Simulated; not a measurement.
Reactions of `C=C(F)[SiH2]S`.

Calculated with an electronic-structure code (gas phase, PBE0-D4/def2-TZVP geometries, no zero-point term in ΔE). CCSD(T)/CBS adds triple-zeta CCSD(T) − MP2 to the extrapolated MP2 energy (def2 sets, frozen cores). This one scheme is used for every species, atoms too. For atomizations the MP2-based limit and the directly extrapolated one differ by several kJ/mol either way, and by 10 to 25 for some Ge, Se and Sn compounds, so smaller differences from it don't rank the levels. Open shells (•) are unrestricted, without spin–orbit coupling. Spin–orbit coupling would lower the free atoms: a little for C, F, S, Si. def2 core potentials past Kr. For Ge, Te outer-core shells are correlated without core-valence functions, so the limit isn't a true one: a few kJ/mol of doubt a bond, and 10 to 20 or more in all where bonds break to atoms. Scalar relativity is left out up to krypton. Each species was taken in one conformer, which may not be the lowest.

Order these by ΔE at CCSD(T)/CBS, lowest first. (An estimate is asked.)
A. `C=C(F)[SiH2]S` + CH₃NH₂ → `CN[SiH2]S` + `C=CF`
B. `C=C(F)[SiH2]S` + `[OH][GeH3]` → `S[SiH2][O][GeH3]` + `C=CF`
C. `C=C(F)[SiH2]S` + H₂ → `C=C(F)[SiH3]` + H₂S
D. `C=C(F)[SiH2]S` + `OBN[SiH3]` → `[SiH3]N[SiH2]S` + `C=C(F)BO`
E. `C=C(F)[SiH2]S` → `F/C(S)=C\[SiH3]`
F. `C=C(F)[SiH2]S` + H₂Te → `S[SiH2][TeH]` + `C=CF`
G. `C=C(F)[SiH2]S` + H₂O → `C=C(F)[SiH2]O` + H₂S
H. `C=C(F)[SiH2]S` → 2 C• + F• + 5 H• + S• + Si•

B (-29.5 kcal/mol), F (-16.1 kcal/mol), A (-14.0 kcal/mol), G (-7.1 kcal/mol), D (+4.0 kcal/mol), C (+9.4 kcal/mol), E (+21.6 kcal/mol), H (+865.0 kcal/mol).

Largest T1 diagnostic: 0.014, for `C=C(F)BO`.

Wall-clock times of runs on species here (2 to 11 atoms): PBE0-D4/def2-TZVP relaxation (17 runs), 0.15 to 93 s each; PBE0-D4/def2-TZVP vibrational analysis (15 runs), 0.15 s to 2.9 min each. They ran on 2 to 4 threads of various AMD EPYC, Arm Neoverse and Intel Xeon processors (where recorded). Some hosts were shared with other jobs. The program was a development build.
